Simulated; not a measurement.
Valence configurations of Db III (all share [Rn]). Calculated with a radial shooting solver on a logarithmic mesh with Libxc functionals: Dirac Kohn-Sham, BLYP, spin-unpolarised, spherical densities, finite nucleus; open shells fill j = l - 1/2 first; Fermi nuclear charge, rms radius 5.96 fm (estimated from 0.836 A^(1/3) + 0.57 fm). Order these by energy: 5f12 6d4 7s1; 5f14 7s1 7p2; 5f14 6d2 7s0.5 7p0.5; 5f14 6d2 7s1; 5f14 6d1 7s2; 5f12.5 6d3 7s1 7p0.5; 5f13 6d3 7s1; 5f14 6d2 7p1; 5f14 6d1 7s1 7p1; 5f14 6d3.

Answer. From the lowest, in eV above it: 5f14 6d1 7s2 0.000; 5f14 6d2 7s1 1.047; 5f14 6d3 2.562; 5f14 6d2 7s0.5 7p0.5 3.901; 5f14 6d1 7s1 7p1 5.943; 5f14 6d2 7p1 6.779; 5f14 7s1 7p2 11.887; 5f13 6d3 7s1 22.102; 5f12.5 6d3 7s1 7p0.5 37.170; 5f12 6d4 7s1 47.103. NIST lists [Rn] 5f14 6d2 7s1 as the ground configuration; this level of theory puts 5f14 6d1 7s2 lower, by 1.047 eV. The energies are those of spherical spin-averaged densities, not of single terms.

Cost: 10 timed runs behind this needed 0.19 to 0.21 s of wall time each (median 0.2 s), on one thread (processor not recorded).
